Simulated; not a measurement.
Reactions of BH₅O₂SSi (`OB(S)O[SiH3]`).

Gas-phase electronic energies from the program, PBE0-D4/def2-TZVP geometries. CCSD(T)/CBS adds triple-zeta CCSD(T) − MP2 to the extrapolated MP2 energy (def2 sets, frozen cores). This one scheme is used for every species. Functionals use def2-TZVPP. Each species was taken in one conformer, which may not be the lowest.

```csv
reaction,r2SCAN-D4 (kJ/mol),CCSD(T)/CBS(def2) (kJ/mol)
`OB(S)O[SiH3]` + HCl → `OB(Cl)O[SiH3]` + H₂S,-31,-31
`OB(S)O[SiH3]` + H₂ → `OBS` + `O[SiH3]`,103,99
`OB(S)O[SiH3]` + HCl → `OB(S)Cl` + `O[SiH3]`,32,35
`OB(S)O[SiH3]` + `COB(O)S` → `COB(S)O[SiH3]` + `OB(O)S`,3,1
`OB(S)O[SiH3]` + `C[SiH](O)S` → `C[SiH](O)S[SiH3]` + `OB(O)S`,23,26
`OB(S)O[SiH3]` + H₂S → `[SiH3]OB(S)S` + H₂O,56,52
`OB(S)O[SiH3]` + H–F → `OB(F)O[SiH3]` + H₂S,-89,-85
`OB(S)O[SiH3]` + NH₃ → `NB(O)O[SiH3]` + H₂S,-35,-37
`OB(S)O[SiH3]` + `CC` → `CCB(S)O[SiH3]` + H₂O,123,113
`OB(S)O[SiH3]` + HCl → `[SiH3]OB(S)Cl` + H₂O,36,32
```

Largest T1 diagnostic: 0.013, for `OBS`.

Wall times of runs on species here: PBE0-D4/def2-TZVP vibrational analysis (18 runs), 0.15 s to 4.2 min each. They ran on 2 to 4 threads of various AMD EPYC, Arm Neoverse and Intel Xeon processors (where recorded). Some shared hosts; development build.
